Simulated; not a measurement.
Computed with an electronic-structure code on PBE0-D4/def2-TZVP structures; ΔE is electronic, products minus reactants. CCSD(T)/CBS adds triple-zeta CCSD(T) − MP2 to the extrapolated MP2 energy (def2 sets, frozen cores). DFT in def2-TZVPP. HSE06 is defined as in plane-wave codes. For Br outer-core shells are correlated without core-valence functions, which leaves a few kJ/mol of doubt a bond. Scalar relativity is left out up to krypton. One conformer a species, not always the lowest.

Consider the ligand exchange at the Si–C bond: `CN1BC1[SiH3]` + `O[SiH](O)Br` → `O[SiH](Br)O[SiH3]` + `CN1BC1`.

```json
{"level": "PBE-D4", "ΔE (kJ/mol)": "-91.2", "difference from CCSD(T)/CBS": "16.7"}
{"level": "BLYP-D4", "ΔE (kJ/mol)": "-103.7", "difference from CCSD(T)/CBS": "4.2"}
{"level": "r2SCAN-D4", "ΔE (kJ/mol)": "-103.8", "difference from CCSD(T)/CBS": "4.1"}
{"level": "B2PLYP", "ΔE (kJ/mol)": "-110.8", "difference from CCSD(T)/CBS": "-2.9"}
{"level": "HSE06", "ΔE (kJ/mol)": "-98.0", "difference from CCSD(T)/CBS": "9.9"}
{"level": "BHLYP", "ΔE (kJ/mol)": "-118.7", "difference from CCSD(T)/CBS": "-10.8"}
{"level": "LC-ωPBE", "ΔE (kJ/mol)": "-103.4", "difference from CCSD(T)/CBS": "4.5"}
{"level": "MP2/def2-TZVPP", "ΔE (kJ/mol)": "-108.6", "difference from CCSD(T)/CBS": "-0.7"}
{"level": "HF/def2-QZVPP", "ΔE (kJ/mol)": "-132.3", "difference from CCSD(T)/CBS": "-24.4"}
{"level": "HF/CBS(def2)", "ΔE (kJ/mol)": "-132.6", "difference from CCSD(T)/CBS": "-24.7"}
{"level": "CCSD(T)/CBS", "ΔE (kJ/mol)": "-107.9", "difference from CCSD(T)/CBS": "0"}
```

Largest T1 diagnostic among the species: 0.013.

In def2-TZVPP, CCSD(T) changes the Hartree–Fock value by +22.4 kJ/mol (the triples alone add +3.8 kJ/mol) and MP2 changes it by +21.5 kJ/mol. Leaving LDA and LC-ωPBE aside and taking each functional with its dispersion term where it has one, the values, not all of them listed here, spread over 30.2 kJ/mol, from BHLYP-D4 to revPBE-D4. From BLYP to BHLYP (50 % exact exchange), in def2-TZVPP and without D4, ΔE moves by −14.0 kJ/mol.

CCSD(T)/CBS has its own doubt, a few kJ/mol and more with outer-core shells, so smaller differences from it don't rank the levels.

Wall times of runs on species here (7 to 13 atoms): revPBE-D4/def2-TZVPP single point (4 runs), 1.8 to 2.3 s each; LC-wPBE/def2-TZVPP single point (2 runs), 2.2 to 2.4 s each; PBE0-D4/def2-TZVPP single point (4 runs), 2.2 to 3.6 s each; r2SCAN-D4/def2-TZVPP single point (4 runs), 4 to 4.4 s each; PBE0-D4/def2-TZVP relaxation (4 runs), 12 s to 4.5 min each; PBE0-D4/def2-TZVP vibrational analysis (4 runs), 1.7 to 3 min each. They ran on 2 to 4 threads of AMD EPYC 7B13 or Arm Neoverse V2 (where recorded). Some hosts were shared with other jobs. The program was a development build.
